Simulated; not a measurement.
Values are calculated unless marked as measured or tabulated.
Species: the astatine ion At15+. Configuration: [Xe] 4f14 5d2.

Code: a radial shooting solver on a logarithmic mesh with Libxc functionals. Model: scalar-relativistic Kohn-Sham, PBEsol, spin-polarised, spherical densities, finite nucleus; open shells are filled with parallel spins first (spin-orbit coupling, left out, can overturn this in heavy ions); Fermi nuclear charge, rms radius 5.5391 fm.

Energy parts (hartree):
total: -22782.0109
kinetic: 26016.3354
electron-nucleus: -56314.4235
Hartree: 7910.1624
exchange-correlation: -394.0852

Orbitals (lengths in bohr, moments of r in powers of bohr; <r^-3> diverges for s and p1/2):
[
 {"orbital": "1s up", "occ.": "1", "eigenvalue (hartree)": "-3532.570", "<r^-3>": "-"},
 {"orbital": "1s down", "occ.": "1", "eigenvalue (hartree)": "-3532.570", "<r^-3>": "-"},
 {"orbital": "2s up", "occ.": "1", "eigenvalue (hartree)": "-649.5543", "<r^-3>": "-"},
 {"orbital": "2s down", "occ.": "1", "eigenvalue (hartree)": "-649.5401", "<r^-3>": "-"},
 {"orbital": "2p up", "occ.": "3", "eigenvalue (hartree)": "-554.4248", "<r^-3>": "34160"},
 {"orbital": "2p down", "occ.": "3", "eigenvalue (hartree)": "-554.4129", "<r^-3>": "34160"},
 {"orbital": "3s up", "occ.": "1", "eigenvalue (hartree)": "-166.6638", "<r^-3>": "-"},
 {"orbital": "3s down", "occ.": "1", "eigenvalue (hartree)": "-166.6572", "<r^-3>": "-"},
 {"orbital": "3p up", "occ.": "3", "eigenvalue (hartree)": "-139.6570", "<r^-3>": "8041"},
 {"orbital": "3p down", "occ.": "3", "eigenvalue (hartree)": "-139.6499", "<r^-3>": "8041"},
 {"orbital": "3d up", "occ.": "5", "eigenvalue (hartree)": "-113.3218", "<r^-3>": "953.7"},
 {"orbital": "3d down", "occ.": "5", "eigenvalue (hartree)": "-113.3109", "<r^-3>": "953.7"},
 {"orbital": "4s up", "occ.": "1", "eigenvalue (hartree)": "-47.38250", "<r^-3>": "-"},
 {"orbital": "4s down", "occ.": "1", "eigenvalue (hartree)": "-47.36893", "<r^-3>": "-"},
 {"orbital": "4p up", "occ.": "3", "eigenvalue (hartree)": "-38.51186", "<r^-3>": "2030"},
 {"orbital": "4p down", "occ.": "3", "eigenvalue (hartree)": "-38.49861", "<r^-3>": "2030"},
 {"orbital": "4d up", "occ.": "5", "eigenvalue (hartree)": "-28.62390", "<r^-3>": "215.8"},
 {"orbital": "4d down", "occ.": "5", "eigenvalue (hartree)": "-28.60805", "<r^-3>": "215.9"},
 {"orbital": "4f up", "occ.": "7", "eigenvalue (hartree)": "-17.79698", "<r^-3>": "45.97"},
 {"orbital": "4f down", "occ.": "7", "eigenvalue (hartree)": "-17.77802", "<r^-3>": "46.05"},
 {"orbital": "5s up", "occ.": "1", "eigenvalue (hartree)": "-16.99331", "<r^-3>": "-"},
 {"orbital": "5s down", "occ.": "1", "eigenvalue (hartree)": "-16.90888", "<r^-3>": "-"},
 {"orbital": "5p up", "occ.": "3", "eigenvalue (hartree)": "-14.21785", "<r^-3>": "484.4"},
 {"orbital": "5p down", "occ.": "3", "eigenvalue (hartree)": "-14.11960", "<r^-3>": "488.3"},
 {"orbital": "5d up", "occ.": "2", "eigenvalue (hartree)": "-10.95330", "<r^-3>": "46.16"},
 {"orbital": "5d down", "occ.": "0", "eigenvalue (hartree)": "-10.84668", "<r^-3>": "46.37"}
]

The highest occupied level is 5d up at -298.05 eV. The density falls to 0.001 e/bohr^3 at r = 2.00 bohr. Summed over all electrons, <r^2> = 14.53 bohr^2, which gives a Langevin (diamagnetic) susceptibility term of -11.5 x 10^-6 cm^3/mol. For comparison, the ionisation energy in NIST's Atomic Spectra Database is 311 eV (theoretical). In exact Kohn-Sham theory the highest level is minus the ionisation energy, but local and semilocal functionals leave it too shallow, through self-interaction and a potential that decays too fast; potentials with the right tail come closer.

Cost: the run behind this needed 0.33 s of wall time on one thread (processor not recorded).
